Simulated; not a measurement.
Reactions of `C[Si](C)([SiH3])Cl`.

Isolated molecules relaxed with PBE0-D4/def2-TZVP; ΔE leaves out vibrations. CCSD(T)/CBS adds triple-zeta CCSD(T) − MP2 to the extrapolated MP2 energy (def2 sets, frozen cores). Elements past krypton have def2 core potentials. For Br, Ge, In, Sn outer-core shells are correlated without core-valence functions, which leaves a few kJ/mol of doubt a bond. Scalar relativity is left out up to krypton. One conformer a species, not always the lowest.

```json
{"reaction": "`C[Si](C)([SiH3])Cl` + `[OH][In]([OH])[Br]` → `C[Si](O)([SiH3])Cl` + `[CH3][In]([OH])[Br]`", "CCSD/CBS(def2) (kcal/mol)": "-17.8", "HF/CBS(def2) (kcal/mol)": "-19.5", "CCSD(T)/CBS(def2) (kcal/mol)": "-17.2"}
{"reaction": "`C[Si](C)([SiH3])Cl` + `O[SiH](Cl)[GeH3]` → `O[SiH]([SiH3])[GeH3]` + `C[Si](C)(Cl)Cl`", "CCSD/CBS(def2) (kcal/mol)": "-0.4", "HF/CBS(def2) (kcal/mol)": "-0.1", "CCSD(T)/CBS(def2) (kcal/mol)": "-0.3"}
{"reaction": "`C[Si](C)([SiH3])Cl` + `[CH3][GeH2][BH][AlH2]` → `C[Si]([AlH2])([SiH3])Cl` + `C[BH][GeH2][CH3]`", "CCSD/CBS(def2) (kcal/mol)": "-4.0", "HF/CBS(def2) (kcal/mol)": "-3.4", "CCSD(T)/CBS(def2) (kcal/mol)": "-4.2"}
{"reaction": "`C[Si](C)([SiH3])Cl` → `C[SiH2][SiH](C)Cl`", "CCSD/CBS(def2) (kcal/mol)": "2.0", "HF/CBS(def2) (kcal/mol)": "1.3", "CCSD(T)/CBS(def2) (kcal/mol)": "2.1"}
{"reaction": "`C[Si](C)([SiH3])Cl` + `C[SiH](Cl)[SnH3]` → `C[Si]([SiH3])(Cl)Cl` + `C[SiH](C)[SnH3]`", "CCSD/CBS(def2) (kcal/mol)": "0.4", "HF/CBS(def2) (kcal/mol)": "1.2", "CCSD(T)/CBS(def2) (kcal/mol)": "0.2"}
```

Largest T1 diagnostic: 0.014, for `[OH][In]([OH])[Br]`.

Wall times of runs on species here (6 to 14 atoms): PBE0-D4/def2-TZVP relaxation (14 runs), 8 s to 5.1 min each on 2 to 4 threads, plus one NVIDIA H100 GPU for 5 of the runs; PBE0-D4/def2-TZVP vibrational analysis (5 runs), 92 s to 3.6 min each on 2 to 4 threads, plus one NVIDIA H100 GPU for one of the runs. They ran on AMD EPYC 7R13 or Arm Neoverse V1 (where recorded). Some hosts and some GPUs were shared with other jobs. The program was a development build.
